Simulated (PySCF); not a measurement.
All values below come from PySCF 2.14.0 with PBE-D3(BJ)/def2-TZVP // PBE0-D3(BJ)/def2-TZVP. Isolated molecules, 0 K electronic values unless said otherwise. One relaxed conformer stands for a flexible species; it need not be the lowest. 

Reference species (SMILES): `C=CCN` (neutral, multiplicity 1).

The LUMO is -0.65 eV.

Changed species: `C=NCC` (C–N–C–C torsion 121°).

Q: What does the change do to the LUMO?

A: the LUMO decreases by 0.76 eV, to -1.41 eV.
